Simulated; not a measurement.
`CC[BH][GeH3]` + H₂S → `CCBS` + GeH₄  (cleavage of the B–Ge bond)

Calculated with an electronic-structure code (gas phase, PBE0-D4/def2-TZVP geometries, no zero-point term in ΔE). CBS: MP2 limit from def2 TZ/QZ plus the TZ coupled-cluster correction, frozen cores. This one scheme is used for every species. Functionals use def2-TZVPP. For Ge outer-core shells are correlated without core-valence functions, which leaves a few kJ/mol of doubt a bond. Scalar relativity is left out up to krypton. Each species was taken in one conformer, which may not be the lowest.

(1) Is it downhill or uphill in electronic energy at CCSD(T)/CBS, and by how much? (An estimate is asked.)

(2) What do these levels give: ωB97M-V, B2PLYP, SCS-MP2/def2-TZVPP, CCSD/def2-TZVPP, HF/def2-QZVPP, MP2/def2-QZVPP? (An estimate is asked.)

Largest T1 diagnostic among the species: 0.012.

Results:

(1) Computed: Downhill: ΔE = -101.7 kJ/mol.

(2) The calculation gave: ωB97M-V -106.1, B2PLYP -109.8, SCS-MP2/def2-TZVPP -108.0, CCSD/def2-TZVPP -102.3, HF/def2-QZVPP -108.4, MP2/def2-QZVPP -108.3 kJ/mol.

Wall times of runs on species here (3 to 13 atoms): PBE0-D4/def2-TZVPP single point (4 runs), 0.25 to 4.3 s each on 2 to 4 threads; MP2/def2-QZVPP single point, 33 s on 4 threads. The processor was Arm Neoverse V1 (where recorded). Some hosts were shared with other jobs. The program was a development build.
